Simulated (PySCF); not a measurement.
# Substituent chemical shifts

Parent skeleton `[CH3:1][CH:2]1[CH2:3][CH2:4][SiH2:5]1`; one hydrogen on atom 3 is replaced by X. Hydrogens on one atom are averaged.

Non-relativistic, no solvent, fast rotation and ring inversion assumed for equivalent nuclei, a single conformation. NMR shieldings at PBE0/pcSseg-1/GIAO; GFN2-xTB structure; PySCF.

References, each an isolated molecule treated in the same way: 13C (σ = 186.93 ppm), 29Si (σ = 349.16 ppm), 1H (σ = 31.72 ppm) against TMS.

(1) Order these by the shift of H(C4), most shielded first.
A. X = OCF3
B. X = CHCl2
C. X = CH3
D. X = CF3

(2) Order these by the shift of Si5, most shielded first.
A. X = CH3
B. X = allyl
C. X = N(SiH3)2
D. X = CF3
E. X = OCF3
F. X = CHCl2

(3) Order these by the shift of C2, most shielded first.
A. X = OCF3
B. X = CF3
C. X = CH3
D. X = CHCl2
E. X = N=CH2
F. X = N(SiH3)2

## Answers

(1) C (1.33 ppm), D (1.53 ppm), B (1.67 ppm), A (1.89 ppm).

(2) E (-50.8 ppm), C (-47.5 ppm), B (-41.0 ppm), A (-38.5 ppm), D (-36.4 ppm), F (-28.4 ppm).

(3) B (23.5 ppm), C (25.2 ppm), D (26.9 ppm), F (29.0 ppm), E (31.0 ppm), A (34.0 ppm).

Timing: 8 timed runs behind this (PBE0/pcSseg-1 NMR shielding; inputs of 18 to 23 atoms) needed 53 s to 3.4 min of wall time each (median 2.1 min), on one thread of Arm Neoverse V1 or Intel Xeon at 2.5 GHz. The hosts were shared, so the times are rough.
